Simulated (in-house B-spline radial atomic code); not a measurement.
Levels of two electrons outside the 1s2 core along the 4-electron series, above the ground level 2s2 J0; labels give the leading configuration and J, and a prime marks the next level of the same label. Computed with an all-electron radial atomic-structure program (B-spline basis): configuration interaction with many-body perturbation theory for the core, Breit and QED.

```
  ion   Z  first ionisation energy (eV)  excitation of 2p2 J0 (eV)  core correlation Breit and QED part of 2p2 J0 (eV)  excitation of 2p2 J1 (eV)  core correlation Breit and QED part of 2p2 J1 (eV)  excitation of 2s2p J0 (eV)  core correlation Breit and QED part of 2s2p J0 (eV)  excitation of 2p2 J2' (eV)  core correlation Breit and QED part of 2p2 J2' (eV)
Au75+  79                       22509.2                     542.13                                            -0.66418                    2491.61                                             -29.128                      194.01                                              -1.1187                     4503.06                                              -59.667
Hg76+  80                             ?                          ?                                                   ?                          ?                                                   ?                           ?                                                    ?                           ?                                                    ?
Tl77+  81                             ?                          ?                                                   ?                          ?                                                   ?                           ?                                                    ?                           ?                                                    ?
Pb78+  82                       24559.6                     578.69                                            -0.59773                    2904.17                                             -34.079                      208.16                                              -1.2488                     5295.59                                              -69.538
Bi79+  83                       25271.5                     591.27                                            -0.54931                    3054.93                                             -35.877                      213.05                                              -1.2834                     5585.95                                              -73.131
Po80+  84                       25998.1                     603.88                                            -0.49457                    3212.61                                              -37.76                      217.93                                              -1.3169                     5890.21                                              -76.883
At81+  85                       26740.0                     617.15                                            -0.40739                    3378.22                                             -39.714                      223.12                                              -1.3367                     6209.69                                                -80.8
Rn82+  86                       27496.6                     629.16                                            -0.29749                    3550.03                                             -41.752                      227.67                                              -1.3472                     6542.94                                              -84.889
```

(1) Fill in the row of Hg76+.

(2) Fill in the row of Tl77+.

Results:

(1) first ionisation energy (eV): 23178.7; excitation of 2p2 J0 (eV): 554.09; core correlation Breit and QED part of 2p2 J0 (eV): -0.65418; excitation of 2p2 J1 (eV): 2622.76; core correlation Breit and QED part of 2p2 J1 (eV): -30.708; excitation of 2s2p J0 (eV): 198.63; core correlation Breit and QED part of 2s2p J0 (eV): -1.1661; excitation of 2p2 J2' (eV): 4754.68; core correlation Breit and QED part of 2p2 J2' (eV): -62.814.

(2) first ionisation energy (eV): 23862.1; excitation of 2p2 J0 (eV): 566.33; core correlation Breit and QED part of 2p2 J0 (eV): -0.63178; excitation of 2p2 J1 (eV): 2760.24; core correlation Breit and QED part of 2p2 J1 (eV): -32.356; excitation of 2s2p J0 (eV): 203.37; core correlation Breit and QED part of 2s2p J0 (eV): -1.2093; excitation of 2p2 J2' (eV): 5018.73; core correlation Breit and QED part of 2p2 J2' (eV): -66.101.

Timing: 8 timed runs behind this took 21 to 90 s of wall time each (median 47 s), on one thread of AMD EPYC 9R14 (Zen 4), where recorded. Some hosts were shared with other jobs.
